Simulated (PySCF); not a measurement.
Geometry (Å), X unknown:
| atom | x | y | z |
| --- | --- | --- | --- |
| C1 | -1.34 | 0.35 | -1.03 |
| C2 | -0.92 | -0.28 | 0.29 |
| C3 | 0.48 | -0.88 | 0.26 |
| X4 | 2.07 | 0.56 | -0.12 |
| H5 | -0.66 | 1.18 | -1.31 |
| H6 | -2.36 | 0.76 | -1.00 |
| H7 | -1.30 | -0.39 | -1.85 |
| H8 | -0.99 | 0.48 | 1.09 |
| H9 | -1.66 | -1.06 | 0.56 |
| H10 | 0.55 | -1.68 | -0.50 |
| H11 | 0.72 | -1.37 | 1.22 |
| H12 | 3.61 | 0.06 | -0.74 |
| H13 | 1.81 | 2.24 | 0.26 |

Total charge 0, multiplicity 1, PBE0-D3(BJ)/def2-SVP geometry.

GIAO shieldings of the other atoms, PBE0, dyall-v2z on X and pcJ-1 elsewhere, two-component X2C with screened spin–orbit coupling, gas phase (PySCF).

```json
{"atoms": "C1", "spin-free (ppm)": "162.5", "with spin–orbit (ppm)": "164.3"}
{"atoms": "C2", "spin-free (ppm)": "159.7", "with spin–orbit (ppm)": "160.8"}
{"atoms": "C3", "spin-free (ppm)": "156.8", "with spin–orbit (ppm)": "152.4"}
{"atoms": "H5/H6/H7", "spin-free (ppm)": "30.39", "with spin–orbit (ppm)": "30.40"}
{"atoms": "H8/H9", "spin-free (ppm)": "29.44", "with spin–orbit (ppm)": "29.07"}
{"atoms": "H10/H11", "spin-free (ppm)": "30.23", "with spin–orbit (ppm)": "30.17"}
{"atoms": "H12/H13", "spin-free (ppm)": "24.66", "with spin–orbit (ppm)": "19.30"}
```

The difference holds spin–orbit coupling.

Q: What is X, and roughly what is its own shielding with spin–orbit coupling?

A: X is indium (In); σ = 3108 ppm at X4. The compound is SMILES [InH2][CH2]CC, C₃H₉In.

Timing: of two timed runs behind this (PBE0/pcJ-1 In:dyall-v2z NMR shielding; inputs of 13 atoms), the shorter took 43 s of wall time and the longer 2 min, on one thread of Intel Xeon 6975P-C. The hosts were shared with other jobs, which can slow a run.
